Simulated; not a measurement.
The structure below was handed to an optimiser as a first guess. BH2(OH), start shape: trigonal planar.

```xyz
5

B      0.2204     0.3818     0.1758
H      1.3359     0.3818     0.1758
H     -0.3373     1.3478     0.1758
O     -0.5070    -0.8782     0.1758
H     -0.7120    -1.2332    -0.7033
```
Charge 0, spin multiplicity 1.

Problem. Does this structure survive relaxation with frozen-core CCSD(T)/def2-TZVP, restricted, and what comes out?

Solution. After 15 energy evaluations the energy has fallen by 22.8 kcal/mol and the intended bonds are there, in a shape that is trigonal planar. The starting conformation does not survive, though: the O–H bond, at first twisted at right angles to the plane around boron, turns into that plane. The end point (Cs, all five atoms in one plane): minimum.

Final distances B1–H2 1.194 Å, B1–H3 1.200 Å, B1–O4 1.358 Å; angles at B1 117, 120, 123°.

Bonds are judged by distance (1.2 times the sum of covalent radii, 1.32 for bridging hydrogen, 1.5 where pieces are held stiffly; atoms across a flat four-ring of two O, N, S or halogen bridges, and doubly bridged s-block atoms, are not joined).

The first relaxation and Hessian took very roughly 5 core-minutes.
